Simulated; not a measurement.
The krypton ion Kr4+, configuration [Ar] 3d10 4s2 4p2 (the NIST ground configuration).

Method: scalar-relativistic Kohn-Sham, exchange-only r2SCAN, spin-polarised, spherical densities, finite nucleus; open shells are filled with parallel spins first; meta-GGA in the generalised Kohn-Sham scheme; Fermi nuclear charge, rms radius 4.1884 fm; computed with a radial shooting solver on a logarithmic mesh with Libxc functionals.

Energy parts (hartree):
| part | energy |
|---|---|
| total | -2784.48882 |
| kinetic | 2849.94672 |
| electron-nucleus | -6653.35458 |
| Hartree | 1112.48057 |
| exchange | -93.56153 |

Orbitals (lengths in bohr, moments of r in powers of bohr; r(max) is where P^2 peaks; r(90%) holds 90 % of the orbital's charge):
orbital	occ.	eigenvalue (hartree)	<r>	r(max)	<r^2>	r(90%)
1s up	1	-523.7855	0.04149	0.02708	0.002320	0.0742
1s down	1	-523.7738	0.04149	0.02708	0.002320	0.0742
2s up	1	-71.14632	0.1833	0.1541	0.03963	0.283
2s down	1	-71.14407	0.1833	0.1541	0.03963	0.283
2p up	3	-63.06275	0.1601	0.1234	0.03136	0.261
2p down	3	-63.05399	0.1601	0.1235	0.03136	0.261
3s up	1	-12.00617	0.5284	0.4660	0.3208	0.785
3s down	1	-11.99559	0.5285	0.4662	0.3207	0.785
3p up	3	-9.39091	0.5389	0.4627	0.3396	0.820
3p down	3	-9.37786	0.5386	0.4629	0.3389	0.819
3d up	5	-5.07958	0.5531	0.4125	0.3759	0.903
3d down	5	-5.06174	0.5505	0.4125	0.3713	0.897
4s up	1	-2.73496	1.443	1.292	2.343	2.09
4s down	1	-2.57203	1.436	1.283	2.329	2.09
4p up	2	-2.10561	1.599	1.421	2.890	2.33
4p down	0	-1.93864	1.593	1.411	2.874	2.33

The highest occupied level is 4p up at -57.297 eV. Summed over all electrons, <r^2> = 17.14 bohr^2, which gives a Langevin (diamagnetic) susceptibility term of -13.6 x 10^-6 cm^3/mol. For comparison, the ionisation energy in NIST's Atomic Spectra Database is 64.7 eV (semi-empirical). In exact Kohn-Sham theory the highest level is minus the ionisation energy, but local and semilocal functionals leave it too shallow, through self-interaction and a potential that decays too fast; potentials with the right tail come closer.

The calculation behind this took 0.17 s (wall time) on one thread (processor not recorded).
